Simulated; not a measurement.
Program: an electronic-structure code. Geometries: PBE0-D4/def2-TZVP. ΔE: electronic, gas phase. CCSD(T)/CBS is the MP2 limit (def2-TZVPP, def2-QZVPP) plus CCSD(T) − MP2 in def2-TZVPP, frozen cores. Functionals use def2-TZVPP. One conformer a species, not always the lowest.

Consider the ligand exchange at the Si–O bond: `C[SiH](S)O[SiH3]` + `[CH3][AlH][OH]` → `[CH3][AlH][O][SiH3]` + `C[SiH](O)S`.

`C[SiH](S)O[SiH3]`:

```xyz
13

C    -1.028    0.344   -1.790
Si    0.444    0.537   -0.680
S     1.697   -1.162   -1.038
O    -0.014    0.611    0.889
Si   -0.209   -0.372    2.188
H    -1.740    1.154   -1.612
H    -0.729    0.372   -2.840
H    -1.537   -0.604   -1.601
H     1.205    1.779   -0.955
H     2.731   -0.683   -0.328
H    -1.061   -1.539    1.842
H     1.108   -0.858    2.673
H    -0.867    0.423    3.253
```

`[CH3][AlH][OH]`:

Z-matrix (Å, degrees):
```
C
Al 1 1.941
H 1 1.092 2 111.9
H 1 1.095 2 111.0 3 120.7
H 1 1.095 2 111.2 3 -121.1
O 2 1.701 1 117.6 3 -3.3
H 2 1.589 1 124.2 3 176.8
H 6 0.956 2 122.5 1 -179.8
```

`[CH3][AlH][O][SiH3]`:

```xyz
11

C    -0.781   -2.037    0.342
Al    0.659   -0.968   -0.402
O     0.597    0.715   -0.291
Si    0.275    2.287   -0.068
H    -1.712   -1.472    0.438
H    -0.513   -2.392    1.344
H    -0.978   -2.928   -0.262
H     1.936   -1.576   -1.113
H     1.147    2.842    1.002
H    -1.146    2.485    0.334
H     0.517    3.045   -1.325
```

`C[SiH](O)S`:

Z-matrix (Å, degrees):
```
C
Si 1 1.852
H 1 1.092 2 110.6
H 1 1.093 2 110.2 3 120.2
H 1 1.092 2 110.7 3 -120.3
O 2 1.646 1 105.8 3 -177.6
S 2 2.141 1 113.0 3 59.5
H 2 1.487 1 112.4 3 -55.4
H 6 0.959 2 116.8 1 -171.3
H 7 1.345 2 94.6 1 54.7
```

```
          level  ΔE (eV)
         B2PLYP    -0.08
CCSD/def2-TZVPP    -0.07
 MP2/def2-QZVPP    -0.04
   HF/CBS(def2)    -0.12
```

Question: What does CCSD(T)/CBS give? (An estimate is asked.)

Answer: Computed: -0.04 eV. The listed levels differ from it by -0.04, -0.03, 0.00, -0.08 eV.

Largest T1 diagnostic among the species: 0.011.

The D4 term adds +0.06 eV with B3LYP and +0.03 eV with PBE0; it sums over pairs of atoms, weighted by their polarisabilities, and B3LYP, whose exchange is more repulsive, gets the larger term. In def2-TZVPP, CCSD(T) changes the Hartree–Fock value by +0.07 eV (the triples alone add +0.01 eV) and MP2 changes it by +0.08 eV.

B3LYP here is the variant with VWN-RPA as its local correlation; programs differ in this.

CCSD(T)/CBS has its own doubt, a few kJ/mol and more with outer-core shells, so smaller differences from it don't rank the levels.

Wall times of runs on species here (8 to 13 atoms): PBE0-D4/def2-TZVPP single point (4 runs), 3.4 to 6.5 s each on 2 to 4 threads; MP2/def2-QZVPP single point (4 runs), 18 to 42 s each on 2 to 4 threads; PBE0-D4/def2-TZVP relaxation (4 runs), 19 s to 6.5 min each on 2 to 4 threads; CCSD(T)/def2-TZVPP single point (4 runs), 38 s to 6.6 min each on 2 to 4 threads; PBE0-D4/def2-TZVP vibrational analysis (3 runs), 98 s to 3.6 min each on 2 threads. They ran on Arm Neoverse V1 or Arm Neoverse V2 (where recorded). Some hosts were shared with other jobs. The program was a development build.
